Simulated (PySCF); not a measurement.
## Md⁵⁸⁺: ionisation energy

Md⁵⁸⁺ [Kr] 4d7 (4F) → Md⁵⁹⁺ [Kr] 4d6 (5D), as a difference of total energies. Computed with PySCF 2.14 in an uncontracted even-tempered set (18 s from 8.6 bohr⁻², ratio 2.5; 14 p from 11 bohr⁻², ratio 2.5; 8 d from 11 bohr⁻², ratio 2.5; 4 f from 51 bohr⁻², ratio 2.7; 3 g from 77 bohr⁻², ratio 2.7), with scalar relativity by spin-free X2C-1e. Correlated levels: outer shells: [Ar] 3d10 frozen; virtual orbitals above 40 to 60 times the deepest correlated orbital energy dropped. The calculations carry no spin-orbit coupling.

| method | ionisation energy (eV) |
| --- | --- |
| UHF | 3793.4 |
| PW91 | 3796.2 |
| B2PLYP | 3794.8 |
| MP2 (outer shells) | 3793.7 |
| SCS-MP2 (outer shells) | 3793.8 |

Spin-orbit coupling is strong in these open shells (close to jj coupling). The scalar numbers leave it out and a first-order estimate fails, so it can dominate the gap to the real levels.

Breit and QED terms and the two-electron picture change are absent.

For comparison: 3762 ± 6 eV (theoretical estimate listed by NIST; NIST Atomic Spectra Database, ionization energies).
